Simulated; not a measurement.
Initial-state core-level shifts of the uranium ion U+ when its valence configuration changes from [Rn] 5f3 7s2. Calculated with a radial shooting solver on a logarithmic mesh with Libxc functionals: Dirac Kohn-Sham, PBE, spin-unpolarised, spherical densities, finite nucleus; open shells fill j = l - 1/2 first; Fermi nuclear charge, rms radius 5.8571 fm. Shifts are changes of the shell-averaged eigenvalues in eV (positive: less bound); the change of the density at the nucleus, which sets a Mossbauer isomer shift, is in e/bohr^3, on a base of 6.135e+06.

valence,2p,4s,4f,5p,density at nucleus
5f3 6d1 7s1,+1.498,+1.464,+1.463,+1.466,-208.3
5f3 6d2,+2.848,+2.786,+2.785,+2.795,-393.0
5f2.5 6d0.5 7s2,-2.303,-2.462,-2.473,-2.357,+64.0
5f2 7s2 7p1,-7.456,-7.747,-7.767,-7.486,+203.4
5f3 7p2,-1.867,-1.869,-1.867,-1.862,-338.3
5f2 6d1 7s2,-4.726,-5.055,-5.078,-4.820,+131.6
5f4 7s1,+5.415,+5.657,+5.677,+5.533,-300.6
5f3 7s1 7p1,-0.948,-0.949,-0.948,-0.946,-165.6
5f2.5 7s2 7p0.5,-3.622,-3.762,-3.772,-3.650,+96.7

Run times: 10 timed runs behind this took 0.21 to 0.23 s of wall time each (median 0.22 s), on one thread (processor not recorded).
